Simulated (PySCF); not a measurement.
Choosing a molecule for a target property.

Species are written as SMILES; each is one conformer at its optimised geometry, gas phase, non-relativistic unless stated. Electronic properties by PySCF.

Dipoles, sizes and rotational constants follow the conformer. The torsions of the flexible species, by atom-mapped SMILES:
- `[CH:1]#[C:2][c:3]1[cH:4][cH:5][c:6]([O:7][CH3:8])[cH:9][cH:10]1`: C5–C6–O7–C8 0°
- `[F:1][CH:2]([F:3])[O:4][c:5]1[cH:6][cH:7][cH:8][cH:9][cH:10]1`: F1–C2–O4–C5 -162°, C2–O4–C5–C6 162°
- `[CH3:1][C:2]([CH3:3])([CH3:4])[SH:5]`: H–S5–C2–C1 -60°
- `[CH3:1][C:2](=[O:3])[c:4]1[cH:5][cH:6][c:7]([Cl:8])[cH:9][cH:10]1`: C1–C2–C4–C5 -179°
- `[CH2:1]=[CH:2][N:3]([SiH2:4][CH3:5])[CH:6]([CH3:7])[CH3:8]`: C1–C2–N3–Si4 6°, C2–N3–Si4–C5 173°, C2–N3–C6–C7 59°
- `[CH3:1][CH2:2][C:3]([CH3:4])([CH3:5])[PH2+:6][CH3:7]`: C1–C2–C3–C4 172°, C2–C3–P6–C7 52°
- `[CH3:1][O:2][C:3]([F:4])([F:5])[SiH2:6][CH2:7][SiH2:8][CH3:9]`: C1–O2–C3–F4 57°, O2–C3–Si6–C7 -49°, C3–Si6–C7–Si8 -57°, Si6–C7–Si8–C9 -170°

Question: Wanted: HOMO energy between -7.4 eV and -6.5 eV (PBE0/pcSseg-1) and dipole moment above 2.3 D (PBE0/pcSseg-1), at GFN2-xTB geometries. Which candidate meets both?
A. `FC(F)Oc1ccccc1` (C7H6F2O)
B. `CC(=O)c1ccc(Cl)cc1` (C8H7ClO)
C. `FCl` (ClF)
D. `C#Cc1ccc(OC)cc1` (C9H8O)
E. `CC(C)(C)S` (C4H10S)

Answer: A. Computed values:
```
                     species  HOMO energy  dipole moment
                   FCl (ClF)     -9.62 eV         1.18 D
CC(=O)c1ccc(Cl)cc1 (C8H7ClO)     -7.52 eV         2.41 D
    FC(F)Oc1ccccc1 (C7H6F2O)     -7.31 eV         2.90 D
          CC(C)(C)S (C4H10S)     -6.69 eV         1.81 D
     C#Cc1ccc(OC)cc1 (C9H8O)     -6.32 eV         2.10 D
```

Question: Wanted: HOMO–LUMO gap below 6.4 eV (PBE0/pcSseg-1) and smallest rotational constant below 0.8 GHz (GFN2-xTB), at GFN2-xTB geometries. Which candidate meets both?
A. `CC(C)(C)S` (C4H10S)
B. `CCC(C)(C)[PH2+]C` ([C6H16P]+)
C. `COC(F)(F)[SiH2]C[SiH2]C` (C4H12F2OSi2)
D. `FCl` (ClF)
E. `C#CC1=CC=C(OC)C=C1` (C9H8O)
F. `C=CN([SiH2]C)C(C)C` (C6H15NSi)

Answer: E. Computed values:
```csv
species,HOMO–LUMO gap,smallest rotational constant
C#CC1=CC=C(OC)C=C1 (C9H8O),5.64 eV,0.625 GHz
FCl (ClF),6.06 eV,14.517 GHz
C=CN([SiH2]C)C(C)C (C6H15NSi),6.77 eV,0.974 GHz
CC(C)(C)S (C4H10S),7.25 eV,2.985 GHz
COC(F)(F)[SiH2]C[SiH2]C (C4H12F2OSi2),9.18 eV,0.555 GHz
CCC(C)(C)[PH2+]C ([C6H16P]+),9.53 eV,1.427 GHz
```

Timing: 8 timed runs behind this (PBE0/pcSseg-1 NMR shielding; inputs of 2 to 23 atoms) took 1.8 to 71 s of wall time each (median 45 s), on one thread of various Arm Neoverse processors (where recorded). Some hosts were shared with other jobs.
